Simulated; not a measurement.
Al2BH6ISi. Total charge 0; spin multiplicity 1. I takes the def2 core potential. The bonds changed during the relaxation, so this is another structure than the one it started from.

```xyz
11

B     1.565    0.175   -2.625
Al   -0.096   -0.777   -1.801
I     0.763    1.690   -0.812
Al   -1.409    0.160    0.183
Si   -0.675   -0.603    2.391
H     2.660   -0.134   -2.252
H     1.438    0.848   -3.607
H    -2.726    0.996   -0.117
H    -0.626    0.499    3.394
H    -1.584   -1.656    2.933
H     0.691   -1.197    2.313
```

**Question.** List the harmonic frequencies (cm⁻¹, unscaled) at PBE0-D4/def2-TZVP. (An estimate is asked.)

**Answer.** The program gave: 46, 57, 76, 111, 147, 208, 218, 317, 399, 405, 427, 473, 484, 562, 586, 656, 848, 857, 935, 938, 1083, 1907, 2189, 2199, 2202, 2562, 2659.

**Question.** Is this a minimum?

**Answer.** Yes, all 27 modes are real.

**Question.** Give the ideal-gas thermochemistry at 298.15 K and 1 bar (rigid rotor, harmonic oscillator; point group C1, symmetry number 1).

**Answer.** Zero-point energy 140.9 kJ/mol; H(298) − E = 170.2 kJ/mol; entropy 432.4 J/(mol·K), of which translation 176.4, rotation 126.0, vibration 129.9; G(298) − E = 41.3 kJ/mol. Modes under 100 cm⁻¹ are hindered rotations or soft bends, so the harmonic entropy is rough.

Wall times of runs on this molecule (11 atoms): PBE0-D4/def2-TZVP relaxation, 94 s; PBE0-D4/def2-TZVP vibrational analysis, 6.2 min. They ran on 4 threads of Intel Xeon Platinum 8259CL. The hosts were shared, so the times are rough. The program was a development build.
